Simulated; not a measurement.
C$_{2}$H$_{6}$BF, closed shell: at the end structure of a reaction step.

in.yaml

```yaml
crystal:
  periodic: [false, false, false]
  atoms:
    - {symbol: B, position_ang: [-1.407147, 0.237673, -0.780683]}
    - {symbol: C, position_ang: [1.305651, 0.505629, 1.055315]}
    - {symbol: C, position_ang: [-1.223474, -1.045880, -1.249584]}
    - {symbol: H, position_ang: [0.545904, -0.204805, 1.383507]}
    - {symbol: F, position_ang: [-1.608490, 1.432461, -0.363310]}
    - {symbol: H, position_ang: [2.249112, 0.267945, 1.545618]}
    - {symbol: H, position_ang: [1.439186, 0.435819, -0.024900]}
    - {symbol: H, position_ang: [1.002273, 1.517273, 1.323023]}
    - {symbol: H, position_ang: [-1.942929, -1.508498, -1.914357]}
    - {symbol: H, position_ang: [-0.360086, -1.637816, -0.974729]}
basis:
  gaussian: {orbitals: def2-TZVPP}
hamiltonian: {xc: pbe}
correlation: {method: rpa}
```

Launched with

```bash
dft run in.yaml --threads 4 --pin off --events-out ev --progress --plain --max-ram 9574MiB
```

What the program printed:

```
Functional definition: PBE
  name "PBE"
  cite "Perdew, Burke & Ernzerhof, Phys. Rev. Lett. 77, 3865 (1996) doi:10.1103/PhysRevLett.77.3865"
  parent pbe
  parameter kappa = 0.804
  parameter beta = 0.06672455060314922
  exchange = pbe_x(kappa = kappa, mu = beta*pi^2/3)
  correlation = pbe_c(beta = beta)
1231 factors; integrals over basis functions are off by at most 9.9e-4 eV
mean field evaluation 1: about -5541.6703 eV, gradient 9.1e1 eV
mean field evaluation 2: about -5541.6655 eV, gradient 9.1e1 eV
mean field evaluation 4: about -5557.5865 eV, gradient 3.2e1 eV
mean field evaluation 8: about -5560.1529 eV, gradient 5.5e-1 eV
mean field evaluation 16: about -5560.1532 eV, gradient 2.1e-5 eV
mean field evaluation 32: about -5560.1526 eV, gradient 4.6e-1 eV
mean field -5560.15319127 eV, -204.3318609720 hartree, gradient 3.8e-6 eV, S^2 0.000000; 2 other end points of the search recorded, 0 dependent functions left out
4 core orbitals not correlated: weight in the atoms' cores, before any rotation towards them, 1.000 or more for the frozen orbitals, at most 0.000 for the correlated occupied ones
reference -5534.47572359 eV, -203.3882314397 hartree; 12, 12 occupied and 192, 192 virtual orbitals, 1231 factors
Total energy: -5565.97528160 eV, -204.5458188454 hartree
```

The run took about 3.8 s on 4 CPU threads of an Arm Neoverse V1 (shared host).
